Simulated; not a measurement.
Geometry optimisation of cis-Pt(CN)2(PF3)2 (P2PtC2N2F6).

```yaml
crystal:
  periodic: [false, false, false]
  atoms:
    - {symbol: Pt, position_ang: [0.384494, 0.383710, -0.007052]}
    - {symbol: C, position_ang: [2.380652, 0.393747, 0.065575]}
    - {symbol: N, position_ang: [3.555187, 0.348091, 0.111908]}
    - {symbol: C, position_ang: [0.397425, 2.378173, -0.116497]}
    - {symbol: N, position_ang: [0.353158, 3.551759, -0.183586]}
    - {symbol: P, position_ang: [-1.877025, 0.596151, -0.100171]}
    - {symbol: F, position_ang: [-2.559344, 1.457698, 1.042038]}
    - {symbol: F, position_ang: [-2.781859, -0.714370, -0.041991]}
    - {symbol: F, position_ang: [-2.476505, 1.295088, -1.390772]}
    - {symbol: P, position_ang: [0.594442, -1.876195, 0.123413]}
    - {symbol: F, position_ang: [1.435477, -2.582074, -1.019797]}
    - {symbol: F, position_ang: [-0.719027, -2.778382, 0.103606]}
    - {symbol: F, position_ang: [1.312924, -2.453386, 1.413326]}
basis:
  gaussian: {orbitals: def2-SVP}
magnetization: {spin_polarized: true, initial_magnetization: 2}
hamiltonian: {xc: pbe, dispersion: d4}
scf: {lower_state_search: "off"}
output: {orbitals: {seedname: orbitals}}
relax: {f_tol: 0.03, max_steps: 70}
```

```sh
$ dft run in.yaml --threads 6 --pin off --events-out ev --progress --plain --max-ram 7833MiB
```

Shortened log:

```
Functional definition: PBE
mean field -43130.87081890 eV, -1585.0302674402 hartree, gradient 4.7e-6 eV, S^2 2.003895; 0 other end points of the search recorded, 0 dependent functions left out
relax step   1: F+E_penalty+E_count = -43131.45150528 eV  Δ(F+E_penalty+E_count) = +0.000e0 eV  max|allowed force component| = 2.492e0 eV/Å  Δτ_max = 0.0000 Å  (74 SCF iters, accepted)
mean field -43131.00895460 eV, -1585.0353438336 hartree, gradient 6.0e-6 eV, S^2 2.003943; 0 other end points of the search recorded, 0 dependent functions left out
relax step   2: F+E_penalty+E_count = -43131.59057406 eV  Δ(F+E_penalty+E_count) = -1.391e-1 eV  max|allowed force component| = 7.993e-1 eV/Å  Δτ_max = 0.1013 Å  (51 SCF iters, accepted)
mean field -43131.24760499 eV, -1585.0441140736 hartree, gradient 1.8e-6 eV, S^2 2.005515; 0 other end points of the search recorded, 0 dependent functions left out
relax step   3: F+E_penalty+E_count = -43131.82753791 eV  Δ(F+E_penalty+E_count) = -2.370e-1 eV  max|allowed force component| = 1.840e0 eV/Å  Δτ_max = 0.1644 Å  (62 SCF iters, accepted)
mean field -43131.83358465 eV, -1585.0656484291 hartree, gradient 2.3e-6 eV, S^2 2.005720; 0 other end points of the search recorded, 0 dependent functions left out
relax step   4: F+E_penalty+E_count = -43132.40669963 eV  Δ(F+E_penalty+E_count) = -5.792e-1 eV  max|allowed force component| = 2.299e0 eV/Å  Δτ_max = 0.1952 Å  (44 SCF iters, accepted)
mean field -43132.09117706 eV, -1585.0751147756 hartree, gradient 2.9e-6 eV, S^2 2.004384; 0 other end points of the search recorded, 0 dependent functions left out
relax step   5: F+E_penalty+E_count = -43132.65653525 eV  Δ(F+E_penalty+E_count) = -2.498e-1 eV  max|allowed force component| = 6.533e-1 eV/Å  Δτ_max = 0.1940 Å  (34 SCF iters, accepted)
mean field -43132.25098703 eV, -1585.0809876837 hartree, gradient 1.9e-6 eV, S^2 2.004097; 0 other end points of the search recorded, 0 dependent functions left out
relax step   6: F+E_penalty+E_count = -43132.81747987 eV  Δ(F+E_penalty+E_count) = -1.609e-1 eV  max|allowed force component| = 4.260e-1 eV/Å  Δτ_max = 0.1965 Å  (31 SCF iters, accepted)
mean field -43132.37450507 eV, -1585.0855268879 hartree, gradient 1.5e-6 eV, S^2 2.003727; 0 other end points of the search recorded, 0 dependent functions left out
relax step   7: F+E_penalty+E_count = -43132.94376100 eV  Δ(F+E_penalty+E_count) = -1.263e-1 eV  max|allowed force component| = 6.457e-1 eV/Å  Δτ_max = 0.1964 Å  (31 SCF iters, accepted)
mean field -43132.47239024 eV, -1585.0891241015 hartree, gradient 2.4e-6 eV, S^2 2.003434; 0 other end points of the search recorded, 0 dependent functions left out
relax step   8: F+E_penalty+E_count = -43133.04205549 eV  Δ(F+E_penalty+E_count) = -9.829e-2 eV  max|allowed force component| = 7.324e-1 eV/Å  Δτ_max = 0.1994 Å  (30 SCF iters, accepted)
mean field -43132.55857205 eV, -1585.0922912244 hartree, gradient 2.4e-6 eV, S^2 2.003130; 0 other end points of the search recorded, 0 dependent functions left out
relax step   9: F+E_penalty+E_count = -43133.12811317 eV  Δ(F+E_penalty+E_count) = -8.606e-2 eV  max|allowed force component| = 6.228e-1 eV/Å  Δτ_max = 0.1965 Å  (31 SCF iters, accepted)
mean field -43132.62931971 eV, -1585.0948911533 hartree, gradient 1.6e-6 eV, S^2 2.003158; 0 other end points of the search recorded, 0 dependent functions left out
relax step  10: F+E_penalty+E_count = -43133.19848560 eV  Δ(F+E_penalty+E_count) = -7.037e-2 eV  max|allowed force component| = 4.532e-1 eV/Å  Δτ_max = 0.1973 Å  (33 SCF iters, accepted)
mean field -43132.66607365 eV, -1585.0962418354 hartree, gradient 1.2e-6 eV, S^2 2.002836; 0 other end points of the search recorded, 0 dependent functions left out
relax step  11: F+E_penalty+E_count = -43133.23497092 eV  Δ(F+E_penalty+E_count) = -3.649e-2 eV  max|allowed force component| = 1.196e0 eV/Å  Δτ_max = 0.1955 Å  (32 SCF iters, accepted)
mean field -43132.71572279 eV, -1585.0980664076 hartree, gradient 1.9e-6 eV, S^2 2.002690; 0 other end points of the search recorded, 0 dependent functions left out
relax step  12: F+E_penalty+E_count = -43133.28569198 eV  Δ(F+E_penalty+E_count) = -5.072e-2 eV  max|allowed force component| = 6.632e-1 eV/Å  Δτ_max = 0.2000 Å  (32 SCF iters, accepted)
mean field -43132.76894346 eV, -1585.1000222314 hartree, gradient 2.1e-6 eV, S^2 2.002676; 0 other end points of the search recorded, 0 dependent functions left out
relax step  13: F+E_penalty+E_count = -43133.33480359 eV  Δ(F+E_penalty+E_count) = -4.911e-2 eV  max|allowed force component| = 6.315e-1 eV/Å  Δτ_max = 0.1927 Å  (33 SCF iters, accepted)
mean field -43132.80267932 eV, -1585.1012620015 hartree, gradient 2.0e-6 eV, S^2 2.002697; 0 other end points of the search recorded, 0 dependent functions left out
relax step  14: F+E_penalty+E_count = -43133.37083798 eV  Δ(F+E_penalty+E_count) = -3.603e-2 eV  max|allowed force component| = 6.792e-1 eV/Å  Δτ_max = 0.1939 Å  (31 SCF iters, accepted)
mean field -43132.84115227 eV, -1585.1026758563 hartree, gradient 2.4e-6 eV, S^2 2.002604; 0 other end points of the search recorded, 0 dependent functions left out
relax step  15: F+E_penalty+E_count = -43133.41649336 eV  Δ(F+E_penalty+E_count) = -4.566e-2 eV  max|allowed force component| = 3.303e-1 eV/Å  Δτ_max = 0.1998 Å  (30 SCF iters, accepted)
mean field -43132.87154281 eV, -1585.1037926877 hartree, gradient 2.4e-6 eV, S^2 2.002423; 0 other end points of the search recorded, 0 dependent functions left out
relax step  16: F+E_penalty+E_count = -43133.44858480 eV  Δ(F+E_penalty+E_count) = -3.209e-2 eV  max|allowed force component| = 3.516e-1 eV/Å  Δτ_max = 0.1943 Å  (31 SCF iters, accepted)
mean field -43132.89183514 eV, -1585.1045384174 hartree, gradient 2.6e-6 eV, S^2 2.002331; 0 other end points of the search recorded, 0 dependent functions left out
relax step  17: F+E_penalty+E_count = -43133.47262356 eV  Δ(F+E_penalty+E_count) = -2.404e-2 eV  max|allowed force component| = 5.278e-1 eV/Å  Δτ_max = 0.1944 Å  (31 SCF iters, accepted)
mean field -43132.91381851 eV, -1585.1053462910 hartree, gradient 2.5e-6 eV, S^2 2.002293; 0 other end points of the search recorded, 0 dependent functions left out
relax step  18: F+E_penalty+E_count = -43133.49200853 eV  Δ(F+E_penalty+E_count) = -1.938e-2 eV  max|allowed force component| = 3.987e-1 eV/Å  Δτ_max = 0.1950 Å  (29 SCF iters, accepted)
mean field -43132.91936809 eV, -1585.1055502345 hartree, gradient 8.9e-7 eV, S^2 2.002276; 0 other end points of the search recorded, 0 dependent functions left out
relax step  19: F+E_penalty+E_count = -43133.50094948 eV  Δ(F+E_penalty+E_count) = -8.941e-3 eV  max|allowed force component| = 1.922e-1 eV/Å  Δτ_max = 0.1280 Å  (29 SCF iters, accepted)
mean field -43132.92680718 eV, -1585.1058236159 hartree, gradient 1.7e-6 eV, S^2 2.002347; 0 other end points of the search recorded, 0 dependent functions left out
relax step  20: F+E_penalty+E_count = -43133.50330043 eV  Δ(F+E_penalty+E_count) = -2.351e-3 eV  max|allowed force component| = 9.471e-2 eV/Å  Δτ_max = 0.1998 Å  (32 SCF iters, accepted)
mean field -43132.92901521 eV, -1585.1059047595 hartree, gradient 1.9e-6 eV, S^2 2.002283; 0 other end points of the search recorded, 0 dependent functions left out
relax step  21: F+E_penalty+E_count = -43133.50792355 eV  Δ(F+E_penalty+E_count) = -4.623e-3 eV  max|allowed force component| = 3.874e-2 eV/Å  Δτ_max = 0.0475 Å  (25 SCF iters, accepted)
mean field -43132.92835339 eV, -1585.1058804382 hartree, gradient 2.5e-6 eV, S^2 2.002285; 0 other end points of the search recorded, 0 dependent functions left out
relax step  22: F+E_penalty+E_count = -43133.50906642 eV  Δ(F+E_penalty+E_count) = -1.143e-3 eV  max|allowed force component| = 1.260e-2 eV/Å  Δτ_max = 0.0502 Å  (24 SCF iters, accepted)
mean field -43132.92828755 eV, -1585.1058780187 hartree, gradient 3.0e-6 eV, S^2 2.002286; 0 other end points of the search recorded, 0 dependent functions left out
relax step  23: F+E_penalty+E_count = -43133.50945362 eV  Δ(F+E_penalty+E_count) = -3.872e-4 eV  max|allowed force component| = 3.678e-2 eV/Å  Δτ_max = 0.0497 Å  (23 SCF iters, accepted)
mean field -43132.92866121 eV, -1585.1058917502 hartree, gradient 1.9e-6 eV, S^2 2.002283; 0 other end points of the search recorded, 0 dependent functions left out
relax step  24: F+E_penalty+E_count = -43133.50976329 eV  Δ(F+E_penalty+E_count) = -3.097e-4 eV  max|allowed force component| = 2.986e-2 eV/Å  Δτ_max = 0.0342 Å  (22 SCF iters, accepted)
mean field -43132.92960791 eV, -1585.1059265411 hartree, gradient 1.5e-6 eV, S^2 2.002285; 0 other end points of the search recorded, 0 dependent functions left out
relax step  25: F+E_penalty+E_count = -43133.51015502 eV  Δ(F+E_penalty+E_count) = -3.917e-4 eV  max|allowed force component| = 4.097e-2 eV/Å  Δτ_max = 0.0573 Å  (23 SCF iters, accepted)
mean field -43132.92989893 eV, -1585.1059372356 hartree, gradient 1.3e-6 eV, S^2 2.002282; 0 other end points of the search recorded, 0 dependent functions left out
relax step  26: F+E_penalty+E_count = -43133.51035058 eV  Δ(F+E_penalty+E_count) = -1.956e-4 eV  max|allowed force component| = 3.246e-2 eV/Å  Δτ_max = 0.0197 Å  (23 SCF iters, accepted)
mean field -43132.93042585 eV, -1585.1059565998 hartree, gradient 2.6e-6 eV, S^2 2.002292; 0 other end points of the search recorded, 0 dependent functions left out
relax step  27: F+E_penalty+E_count = -43133.51058261 eV  Δ(F+E_penalty+E_count) = -2.320e-4 eV  max|allowed force component| = 2.769e-2 eV/Å  Δτ_max = 0.0390 Å  (22 SCF iters, accepted)
mean field -43132.93044561 eV, -1585.1059573257 hartree, gradient 2.7e-6 eV, S^2 2.002284; 0 other end points of the search recorded, 0 dependent functions left out
relax step  28: F+E_penalty+E_count = -43133.51061634 eV  Δ(F+E_penalty+E_count) = -3.372e-5 eV  max|allowed force component| = 4.846e-2 eV/Å  Δτ_max = 0.0332 Å  (23 SCF iters, accepted)
mean field -43132.93038385 eV, -1585.1059550562 hartree, gradient 1.4e-6 eV, S^2 2.002281; 0 other end points of the search recorded, 0 dependent functions left out
relax step  29: F+E_penalty+E_count = -43133.51071007 eV  Δ(F+E_penalty+E_count) = -9.373e-5 eV  max|allowed force component| = 1.087e-2 eV/Å  Δτ_max = 0.0081 Å  (26 SCF iters, accepted)
Total energy: -43133.51075777 eV, -1585.1272834044 hartree
Atom 0 at     0.678460     0.678299    -0.009337 Å, force     0.003659    -0.003733    -0.004094 eV/Å
Atom 1 at     1.659926     0.245187     1.709526 Å, force     0.002213     0.005296     0.006570 eV/Å
Atom 2 at     2.243072     0.005901     2.707726 Å, force    -0.002072    -0.000619    -0.003179 eV/Å
Atom 3 at     0.225366     1.632969    -1.738186 Å, force    -0.002146     0.010238    -0.001914 eV/Å
Atom 4 at    -0.025753     2.201114    -2.742141 Å, force     0.001476    -0.005068     0.003942 eV/Å
Atom 5 at    -1.439744     0.706306     0.879681 Å, force     0.002571    -0.007364     0.007858 eV/Å
Atom 6 at    -1.767722     2.093381     1.585029 Å, force    -0.000204    -0.003433    -0.002984 eV/Å
Atom 7 at    -1.831179    -0.310146     2.044415 Å, force     0.001683     0.006136    -0.005353 eV/Å
Atom 8 at    -2.708756     0.558876    -0.073876 Å, force    -0.002845     0.001957    -0.000460 eV/Å
Atom 9 at     0.689918    -1.452559    -0.867958 Å, force    -0.005579    -0.001930    -0.010874 eV/Å
Atom 10 at     2.065952    -1.793049    -1.589070 Å, force    -0.006810     0.000659     0.005820 eV/Å
Atom 11 at    -0.344160    -1.858960    -2.011813 Å, force     0.005175     0.001504     0.004021 eV/Å
Atom 12 at     0.554619    -2.707311     0.106006 Å, force     0.002880    -0.003644     0.000646 eV/Å
Dipole moment:    -0.612953    -0.609861     0.009668 e Å
Checks for a lower state left out: stability, starts, cluster_reference, orbital_swaps, neighbouring_geometries, increment
```

It took 3.2 min on 6 threads of Intel Xeon on a shared host.

In the def2 sets Pt takes a core potential; there is no spin–orbit coupling. The name describes the singlet; other states may take another shape. At PBE-D4/def2-SVP a singlet of charge 0 lies 2.30 eV below the triplet, each at its own geometry.
